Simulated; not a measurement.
Dispersion coefficients C6 (hartree bohr^6) between ground-configuration atoms and ions, from the Casimir-Polder integral (3/pi) of alpha_A(iw) alpha_B(iw). Method: scalar-relativistic Kohn-Sham, LB94 model potential, spin-polarised, spherical densities, finite nucleus; Fermi nuclear charge, rms radius of each element as measured or else 0.836 A^(1/3) + 0.57 fm; computed with a radial shooting solver on a logarithmic mesh with Libxc functionals. Response by self-consistent Sternheimer equations with the Hartree and adiabatic LDA kernel, the relativistic mass of each level held fixed and spin-orbit coupling left out.

C6,Be,B+,C2+,N3+,O4+,F5+,Ne6+,Mg8+
Be,250.1,,,,,,,
B+,81.54,28.81,,,,,,
C2+,36.37,13.47,6.483,,,,,
N3+,19.33,7.379,3.625,2.057,,,,
O4+,11.49,4.485,2.237,1.283,0.8069,,,
F5+,7.384,2.931,1.480,0.8560,0.5420,0.3660,,
Ne6+,5.024,2.022,1.031,0.6007,0.3824,0.2593,0.1845,
Mg8+,2.627,1.080,0.5595,0.3297,0.2118,0.1447,0.1035,0.05866

Static polarisabilities (bohr^3): Be ([He] 2s2) 42.85, B+ ([He] 2s2) 10.92, C2+ ([He] 2s2) 4.347, N3+ ([He] 2s2) 2.160, O4+ ([He] 2s2) 1.227, F5+ ([He] 2s2) 0.7628, Ne6+ ([He] 2s2) 0.5058, Mg8+ ([He] 2s2) 0.2547. The combination rule 2 Ca Cb / ((alpha_b/alpha_a) Ca + (alpha_a/alpha_b) Cb) gives 0.1034 for Mg8+-Ne6+, against 0.1035 from the integral.

Timing: 8 timed runs behind this took 0.18 to 0.2 s of wall time each (median 0.19 s), on one thread (processor not recorded).
